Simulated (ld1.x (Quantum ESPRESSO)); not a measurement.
## Pseudopotential generation for neodymium: PAW, PBE, scalar-relativistic.

Nd, PAW, made with ld1.x (Quantum ESPRESSO) 7.5 (PBE, scalar-relativistic). Core [Kr] 4d10 4f3, reference 5s2 5p6 5d1 6s0 6p0 (charge +2). Waves: 5s (bound): rcut 0.60, rcutus 0.65 bohr; 6s (bound, empty): rcut 0.60, rcutus 0.65 bohr; 5p (bound): rcut 2.60, rcutus 2.80 bohr; 6p (bound, empty): rcut 2.60, rcutus 2.80 bohr; 5d (bound): rcut 2.70, rcutus 3.45 bohr; 5d channel at 1.55 Ry: rcut 2.70, rcutus 3.45 bohr. Local part: all-electron potential smoothed inside 2.35 bohr (lloc = -2). Core correction: Bessel-smoothed model core inside 0.30 bohr. Augmentation charge: GAUSS, radius 0.55 bohr.

All-electron outer shells of the reference configuration (PBE, scalar-relativistic, ld1.x):

```csv
shell,level (eV),outermost node (bohr),outermost maximum (bohr)
5s,-56.84,0.72,1.31
5p,-37.75,0.77,1.46
4f,-20.05,–,0.65
5d,-15.05,0.87,2.00
6s,-14.21,1.72,3.26
6p,-10.32,2.00,3.93
```

Q: Does the generator finish with these settings?

A: No. ld1.x (Quantum ESPRESSO) 7.5 stopped with "run_pseudo: Errors in PS-KS equation": the pseudo-atom solver did not find the valence states with the expected number of nodes, which is the usual sign of a ghost state. The 5s radius of 0.65 bohr lies inside the outermost node of the all-electron wave at 0.72 bohr. Before that it printed "Warning: n=1, l=0 expected 0 nodes, found 1".

The calculation behind this lasted 1.5 s of wall time on one thread (processor not recorded).
